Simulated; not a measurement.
Reactions of `BNCC`.

Program: an electronic-structure code. Geometries: PBE0-D4/def2-TZVP. ΔE: electronic, gas phase. CCSD(T)/CBS is the MP2 limit (def2-TZVPP, def2-QZVPP) plus CCSD(T) − MP2 in def2-TZVPP, frozen cores. This one scheme is used for every species. Open shells (•) are unrestricted, without spin–orbit coupling. For Se outer-core shells are correlated without core-valence functions, which leaves a few kJ/mol of doubt a bond. Scalar relativity is left out up to krypton. Each species was taken in one conformer, which may not be the lowest.

Q: Order these by ΔE at CCSD(T)/CBS, lowest first. (Estimate.)
A. `BNCC` + `[OH][Al]([OH])[F]` → `B[O][Al]([OH])[F]` + `CCN`
B. `BNCC` + `C=N` → `BN=C` + `CCN`
C. `BNCC` + CH₃NH₂ → `CCNC` + `BN`
D. `BNCC` + `N=CO` → `BN=CO` + `CCN`
E. `BNCC` + `[SiH3][SiH2][SeH]` → `B[Se][SiH2][SiH3]` + `CCN`
F. `BNCC` + H₂ → `BNC` + CH₄
G. `BNCC` + `F[C](F)F`• → `B[N]CC`• + `FC(F)F`

A: F (-59.8 kJ/mol), C (-3.1 kJ/mol), G (+9.6 kJ/mol), A (+20.0 kJ/mol), B (+40.6 kJ/mol), D (+53.8 kJ/mol), E (+66.3 kJ/mol).

Largest T1 diagnostic: 0.021, for `B[N]CC`•.

Wall-clock times of runs on species here (2 to 13 atoms): PBE0-D4/def2-TZVPP single point (19 runs), 0.05 to 4.7 s each; PBE0-D4/def2-TZVP vibrational analysis (19 runs), 0.15 s to 3 min each. They ran on 2 to 4 threads of various Arm Neoverse and Intel Xeon processors (where recorded). Some hosts were shared with other jobs. The program was a development build.
